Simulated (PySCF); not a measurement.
HO, charge +1, triplet, at the geometry optimised at the base level (a state made from the parent by changing its charge; the spin is typed, not shown lowest). Base run: PBE0/6-31G, frequencies (PySCF).

Input for PySCF:
```python
from pyscf import gto, scf, dft
from pyscf.hessian import thermo

mol = gto.Mole()
mol.atom = '''
    O    -0.00000000   -0.00000000   -0.11649608
    H     0.00000000    0.00000000    0.93196863
'''
mol.basis = '6-31g'
mol.charge = 1
mol.spin = 2
mol.verbose = 3
mol.build()

mf = dft.UKS(mol)
mf.xc = 'pbe0'
mf.kernel()
hess = mf.Hessian().kernel()
freq = thermo.harmonic_analysis(mf.mol, hess)
thermo.dump_normal_mode(mf.mol, freq)
th = thermo.thermo(mf, freq['freq_au'], 298.15, 101325)
thermo.dump_thermo(mf.mol, th)
```

Variants of this job, named by their change:

```json
[
 {"change": "base", "lowest frequency (cm⁻¹, imaginary negative)": "2941", "highest frequency (cm⁻¹)": "2941", "ZPE (kcal/mol)": "4.20", "G - E (kcal/mol)": "-6.74", "S (cal/mol/K)": "43.7", "symmetry number": "1"},
 {"change": "geometry = optimised, then displaced by 0.05 Å", "lowest frequency (cm⁻¹, imaginary negative)": "3596", "highest frequency (cm⁻¹)": "3596", "ZPE (kcal/mol)": "5.14", "G - E (kcal/mol)": "-5.74", "S (cal/mol/K)": "43.5", "symmetry number": "1"},
 {"change": "pressure (Pa) = 1000", "lowest frequency (cm⁻¹, imaginary negative)": "2941", "highest frequency (cm⁻¹)": "2941", "ZPE (kcal/mol)": "4.20", "G - E (kcal/mol)": "-9.48", "S (cal/mol/K)": "52.9", "symmetry number": "1"},
 {"change": "geometry = the start, not optimised at this level", "lowest frequency (cm⁻¹, imaginary negative)": "2928", "highest frequency (cm⁻¹)": "2928", "ZPE (kcal/mol)": "4.19", "G - E (kcal/mol)": "-6.76", "S (cal/mol/K)": "43.7", "symmetry number": "1"},
 {"change": "temperature (K) = 1000", "lowest frequency (cm⁻¹, imaginary negative)": "2941", "highest frequency (cm⁻¹)": "2941", "ZPE (kcal/mol)": "4.20", "G - E (kcal/mol)": "-40.96", "S (cal/mol/K)": "52.2", "symmetry number": "1"},
 {"change": "grids.level = 5", "lowest frequency (cm⁻¹, imaginary negative)": "2941", "highest frequency (cm⁻¹)": "2941", "ZPE (kcal/mol)": "4.20", "G - E (kcal/mol)": "-6.74", "S (cal/mol/K)": "43.7", "symmetry number": "1"},
 {"change": "basis, same geometry = STO-3G", "lowest frequency (cm⁻¹, imaginary negative)": "3780", "highest frequency (cm⁻¹)": "3780", "ZPE (kcal/mol)": "5.40", "G - E (kcal/mol)": "-5.54", "S (cal/mol/K)": "43.7", "symmetry number": "1"},
 {"change": "grids.level = 1", "lowest frequency (cm⁻¹, imaginary negative)": "2940", "highest frequency (cm⁻¹)": "2940", "ZPE (kcal/mol)": "4.20", "G - E (kcal/mol)": "-6.74", "S (cal/mol/K)": "43.7", "symmetry number": "1"},
 {"change": "temperature (K) = 100", "lowest frequency (cm⁻¹, imaginary negative)": "2941", "highest frequency (cm⁻¹)": "2941", "ZPE (kcal/mol)": "4.20", "G - E (kcal/mol)": "1.29", "S (cal/mol/K)": "36.1", "symmetry number": "1"}
]
```

Harmonic values, unscaled, for an ideal gas; the base geometry was optimised at the base level, and rows that don't name a geometry use it.

Open shells are given as the SCF converged; they aren't shown to be the lowest states, and a large step between rows can be another state.
